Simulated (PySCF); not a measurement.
## Excitation energy of Po²⁺ by level of theory

Po²⁺ [Xe] 4f14 5d10 6s2 6p2 (3P) → Po²⁺ [Xe] 4f14 5d10 6s1 6p2 7s1 (5P), as a difference of total energies. Calculation: PySCF 2.14, in aug-cc-pVTZ-PP with one added diffuse shell each of d, f type with ECP60MDF (6s5p5d3f, 67 functions); a scalar-relativistic core potential. Correlated levels: valence: 5s2 5p6 5d10 frozen. The calculations carry no spin-orbit coupling.

| method | excitation energy (eV) |
| --- | --- |
| UHF | 20.881 |
| MP2 (valence) | 21.521 |
| SCS-MP2 (valence) | 21.838 |
| CCSD (valence) | 21.647 |
| CCSD(T) (valence) | 21.662 |

Q: How much does correlation contribute at CCSD(T) (valence)?

A: 21.662 − (20.881) = 0.781 eV, measured against UHF.

Spin-orbit coupling is strong in these open shells (close to jj coupling). The scalar numbers leave it out and a first-order estimate fails, so it can dominate the gap to the real levels.

The promoted electron is Rydberg-like, and one or two diffuse shells describe it only roughly, which tends to raise the upper state.
